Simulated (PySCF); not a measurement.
Compound: Pt(PH3)2(C3H6), C3H12P2Pt (singlet state).
Cartesian coordinates in Å at the PBE0-D3(BJ)/def2-SVP level; atoms count from 1:
```
atom  x, y, z in Å
Pt1    0.3681    0.1576   -0.4038
P2     2.5649    0.6533   -0.8730
H3     3.3660   -0.2640   -1.6113
H4     3.4569    0.7871    0.2286
H5     3.0143    1.8190   -1.5630
P6    -0.7892    2.1090   -0.7112
H7    -2.0480    2.3151   -0.0752
H8    -1.2194    2.4628   -2.0218
H9    -0.2521    3.3880   -0.3805
C10    0.2610   -1.8894    0.1266
C11   -1.0361   -1.2976    0.2416
C12   -1.6929   -1.0542    1.5774
H13    0.8223   -2.1331    1.0379
H14    0.4845   -2.5421   -0.7247
H15   -1.7440   -1.5113   -0.5708
H16   -2.4081   -0.2176    1.5356
H17   -2.2539   -1.9462    1.9100
H18   -0.9507   -0.8195    2.3555
```

Method used: PBE0-D3(BJ)/def2-SVP geometry optimisation, gas phase, def2 core potentials past Kr in PySCF 2.14.0.

Take the most abundant isotopes and a rigid rotor. The values belong to one conformer.

Task: What are A, B and C (MHz)?

Result: Ia = 285.27, Ib = 412.57, Ic = 647.17 u·Å²; 505379 MHz·u·Å²/I gives A = 1772, B = 1225, C = 780.9 MHz.

Task: Classify the top.

Result: An asymmetric top; Ray's κ = -0.104.

Task: Is it planar, by Δ = Ic − Ia − Ib?

Result: Not planar: Δ = Ic − Ia − Ib = -50.66 u·Å². For a rigid frame Δ = −2 Σ m c², so Σ m c² = 25.33 u·Å² lies off the ab plane: 12.77 from hydrogen and 12.56 from heavier atoms. The atom farthest from that plane is 1.75 Å away.

Task: Give the other two planar moments, Paa and Pbb, and the rms extents of the mass along the axes.

Result: Paa = Σ m a² = (Ib + Ic − Ia)/2 = 387.24 and Pbb = Σ m b² = (Ia + Ic − Ib)/2 = 259.93 u·Å². With the mass M = 305.01 u, the rms extents √(P/M) along a, b and c are 1.13, 0.92, 0.29 Å.

Task: Predict some low-J microwave lines.

Result: The dipole components are |μa| = 1.85 D, |μb| = 1.35 D, |μc| = 0.36 D. The squared components, which scale the intensities, stand as 1.00 : 0.53 : 0.04 (a : b : c). Some of the stronger lines:

```
type  branch         J(Ka,Kc)    MHz  lower level (cm⁻¹)
   b       Q  3(2,1) ← 3(1,2)   1892               0.467
   a       R  1(0,1) ← 0(0,0)   2006               0.000
   b       R  1(1,1) ← 0(0,0)   2553               0.000
   b       Q  3(1,2) ← 3(0,3)   2721               0.376
   b       Q  2(2,1) ← 2(1,2)   2972               0.204
   a       R  2(1,2) ← 1(1,1)   3568               0.085
   b       Q  3(2,2) ← 3(1,3)   3736               0.379
   b       Q  3(3,1) ← 3(2,2)   3941               0.504
   b       R  2(1,2) ← 1(0,1)   4114               0.067
   a       R  2(1,1) ← 1(1,0)   4456               0.100
   b       R  3(1,2) ← 2(2,1)   4895               0.303
   b       R  3(0,3) ← 2(1,2)   5146               0.204
   b       R  3(1,3) ← 2(0,2)   5538               0.195
   a       R  3(2,1) ← 2(2,0)   6605               0.309
   b       R  3(2,2) ← 2(1,1)   7658               0.249
   b       R  3(2,1) ← 2(1,2)   9759               0.204
   b       R  3(3,1) ← 2(2,0)   9777               0.309
   b       R  3(3,0) ← 2(2,1)  10010               0.303
```

Task: Estimate the classical rotational partition function at 10 K, 200 K and 298.15 K.

Result: Point group C1, symmetry number σ = 1; q = (√π/σ)·√((kT/h)³/(ABC)), k/h = 20836.6 MHz/K: 4100 at 10 K, 366000 at 200 K, 667000 at 298.15 K.

PBE0-D3(BJ)/def2-SVP frequencies: not computed here. Constants of a rigid frame at the computed geometry: no zero-point averaging, no centrifugal distortion. A rigid rotor knows nothing of internal rotation, which can split or shift real lines.

Timing: the PBE0-D3(BJ)/def2-SVP geometry optimisation behind this (18 atoms in its input) took 3 min (wall time) on one thread of Arm Neoverse V1, with a peak memory of 0.69 GiB. The host was shared with other jobs, which can slow a run.
